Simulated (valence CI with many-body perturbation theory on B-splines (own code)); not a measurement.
Energy levels of Cm56+

Calculated by configuration interaction combined with many-body perturbation theory (CI+MBPT): four valence electrons over a frozen Dirac-Fock core [Kr], radial functions for each j: 7 s, 7 p, 8 d, 6 f, 4 g, 1 h, with the one-electron correlation potential Σ1 (screened to all orders), the two-electron term Σ2, the three-electron term Σ3, Breit, model QED; selected single and double excitations, second order for the rest, scaled by the run's own slope (own B-spline code, finite nucleus).

The last digits are not significant, and no measured levels were compared; by estimate large intervals hold to a few tenths of a per cent, small ones and those within an open d or f shell to about a per cent. Excitations out of the core, of the other parity, are not computed and may begin above about 197 eV (a cautious bound); beyond it only levels of the ground parity were kept, without lifetimes.

Levels 1 to 34 of 34, with energies above the lowest level, (4d3/2^4) J=0. "Leading %" is the weight of the configuration and term that name the level; weights of strongly mixed levels are sums over their largest components and can fall short. In the jj column 3d3/2^4 stands for four electrons in 3d with j = 3/2. Lifetimes count E1, E2, E3, M1 and M2 decay at the calculated energies, and are blank where another channel may lead or the interval is too uncertain; long ones can be off by a factor of two.

```csv
No.,Configuration,Term,J,E (cm⁻¹),Leading %,Leading jj,Second component,Lifetime
1,4d⁴,³P,0,0,61,4d3/2^4 (99 %),23 % 4d⁴ ⁵D,
2,4d⁴,⁵D,1,542240,53,4d3/2^3 4d5/2 (100 %),46 % 4d⁴ ³P,271 ns
3,4d⁴,³F,4,600180,27,4d3/2^3 4d5/2 (100 %),26 % 4d⁴ ¹G,
4,4d⁴,⁵D,2,615860,24,4d3/2^3 4d5/2 (98 %),21 % 4d⁴ ¹D,106 μs
5,4d⁴,³F,3,629030,32,4d3/2^3 4d5/2 (99 %),20 % 4d⁴ ³G,
6,4d⁴,⁵D,2,1122500,60,4d3/2^2 4d5/2^2 (99 %),14 % 4d⁴ ³P,165 ns
7,4d⁴,⁵D,0,1125000,68,4d3/2^2 4d5/2^2 (99 %),24 % 4d⁴ ¹S,126 ns
8,4d⁴,³H,4,1141500,40,4d3/2^2 4d5/2^2 (99 %),32 % 4d⁴ ⁵D,269 ns
9,4d⁴,⁵D,3,1147800,48,4d3/2^2 4d5/2^2 (98 %),27 % 4d⁴ ³G,272 ns
10,4d⁴,³H,5,1166800,65,4d3/2^2 4d5/2^2 (100 %),34 % 4d⁴ ³G,564 ns
11,4d⁴,¹I,6,1183300,56,4d3/2^2 4d5/2^2 (100 %),44 % 4d⁴ ³H,
12,4d⁴,³D,1,1189500,46,4d3/2^2 4d5/2^2 (99 %),37 % 4d⁴ ³P,305 ns
13,4d⁴,³F,3,1200400,45,4d3/2^2 4d5/2^2 (99 %),24 % 4d⁴ ³G,440 ns
14,4d⁴,³G,4,1208000,50,4d3/2^2 4d5/2^2 (99 %),41 % 4d⁴ ¹G,1.41 μs
15,4d⁴,³F,2,1214300,34,4d3/2^2 4d5/2^2 (99 %),29 % 4d⁴ ³P,909 ns
16,4d⁴,³F,2,1271100,55,4d3/2^2 4d5/2^2 (99 %),27 % 4d⁴ ³P,272 ns
17,4d⁴,³F,4,1293600,64,4d3/2^2 4d5/2^2 (99 %),31 % 4d⁴ ¹G,1.00 μs
18,4d⁴,¹D,2,1353500,52,4d3/2^2 4d5/2^2 (98 %),23 % 4d⁴ ³P,5.43 μs
19,4d⁴,¹S,0,1432900,58,4d3/2^2 4d5/2^2 (97 %),42 % 4d⁴ ³P,1.24 μs
20,4d⁴,⁵D,4,1724000,43,4d3/2 4d5/2^3 (99 %),23 % 4d⁴ ³H,
21,4d⁴,³F,3,1728000,39,4d3/2 4d5/2^3 (99 %),38 % 4d⁴ ⁵D,
22,4d⁴,³D,1,1750900,42,4d3/2 4d5/2^3 (99 %),30 % 4d⁴ ³P,
23,4d⁴,³G,5,1761400,65,4d3/2 4d5/2^3 (100 %),34 % 4d⁴ ³H,
24,4d⁴,³H,6,1765500,56,4d3/2 4d5/2^3 (100 %),44 % 4d⁴ ¹I,
25,4d⁴,³F,2,1795300,45,4d3/2 4d5/2^3 (99 %),35 % 4d⁴ ³P,
26,4d⁴,³D,3,1804600,37,4d3/2 4d5/2^3 (99 %),28 % 4d⁴ ¹F,
27,4d⁴,¹S,0,1835100,64,4d3/2 4d5/2^3 (96 %),30 % 4d⁴ ³P,
28,4d⁴,³P,1,1869000,85,4d3/2 4d5/2^3 (99 %),11 % 4d⁴ ³D,
29,4d⁴,³F,3,1871400,62,4d3/2 4d5/2^3 (100 %),34 % 4d⁴ ¹F,
30,4d⁴,¹G,4,1874500,60,4d3/2 4d5/2^3 (99 %),25 % 4d⁴ ³F,
31,4d⁴,¹D,2,1887100,51,4d3/2 4d5/2^3 (97 %),26 % 4d⁴ ³P,
32,4d⁴,³F,4,2354200,45,4d5/2^4 (99 %),20 % 4d⁴ ¹G,
33,4d⁴,¹D,2,2394600,28,4d5/2^4 (99 %),27 % 4d⁴ ³P,
34,4d⁴,³P,0,2501000,59,4d5/2^4 (98 %),37 % 4d⁴ ¹S,
```

The ionisation energy to 4d³ ²D3/2 of the next ion comes out as 3516.4 eV (NIST: 3515 ± 5 eV (theoretical)). All 34 levels together are meant to be complete up to 1586600 cm⁻¹.

Time and hardware: the run behind this took 73 s of wall time on one thread of Intel Xeon at 2.3 GHz. The host was shared with other jobs, which can slow a run.
